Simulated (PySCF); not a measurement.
**Dy(CH3)3 at several levels of theory**

Computed with PySCF 2.14.0 (density fitting, no spin-orbit coupling) at the geometry relaxed with r2SCAN:

```xyz
13
Dy(CH3)3 (singlet in the valence; each metal's 4f electrons, 9 of them, lie in its core potential, out of spins and levels)
Dy    0.0000    0.0000    0.0000
C     2.3921   -0.0197    0.0000
H     2.8201    0.5119   -0.8768
H     2.8201    0.5119    0.8768
H     2.8643   -1.0230    0.0000
C    -1.1790    2.0815    0.0000
H    -1.8534    2.1863   -0.8768
H    -1.8534    2.1863    0.8768
H    -0.5462    2.9920    0.0000
C    -1.2131   -2.0618    0.0000
H    -0.9667   -2.6982   -0.8768
H    -0.9667   -2.6982    0.8768
H    -2.3181   -1.9690    0.0000
```

```
 level                                                 basis    state  HOMO (eV)  gap (eV)  charge on Dy1 (e)  population of f-type functions on Dy1 (polarisation alone where 4f lies in the core)  dipole about the centre of mass (D)  largest force component (eV/Å)
r2SCAN     Dy lcecp-1-SVP with ECP55, C def2-SVP, H def2-SVP  singlet      -5.22      3.10               1.19                                                                                  0.03                                 0.00                            0.01
    HF                                              the same  singlet      -9.28      9.77               1.60                                                                                  0.03                                 0.00                            0.92
 M06-L                                              the same  singlet      -5.15      3.48               1.37                                                                                  0.03                                 0.00                            0.08
 wB97X                                              the same  singlet      -8.67      8.77               1.21                                                                                  0.03                                 0.00                            0.13
r2SCAN  Dy lcecp-1-TZVP with ECP55, C def2-TZVP, H def2-TZVP  singlet      -5.32      3.14               1.67                                                                                  0.03                                 0.00                            0.35
```

In the lcecp rows the 4f levels are missing from HOMO and gap, and the state counts the valence alone.

Charges are Mulliken's, which hang on the basis. The relaxation used the grid (50, 194), these runs (75, 302) or, all-electron (x2c bases, spin-free X2C Hamiltonian), (99, 590).

What does TPSS with Dy lcecp-1-SVP with ECP55, C def2-SVP, H def2-SVP give here?

state singlet, HOMO (eV) -5.07, gap (eV) 2.74, charge on Dy1 (e) 1.14, population of f-type functions on Dy1 (polarisation alone where 4f lies in the core) 0.03, dipole about the centre of mass (D) 0.00, largest force component (eV/Å) 0.12. Time: 15 s on 2 threads of Intel(R) Xeon(R) Platinum 8488C (Sapphire Rapids), with other jobs on the host, from an already converged density.

In the first row's basis the gap widens with exact exchange: 2.7 to 3.5 eV for TPSS, r2SCAN, M06-L (none); 8.8 to 9.8 eV for wB97X, Hartree–Fock (rising or full at long range).

No frequency check is given that shows the relaxed geometry to be a minimum. An lcecp potential fixes the number of 4f electrons, so in runs with it no electron can move into or out of that shell.
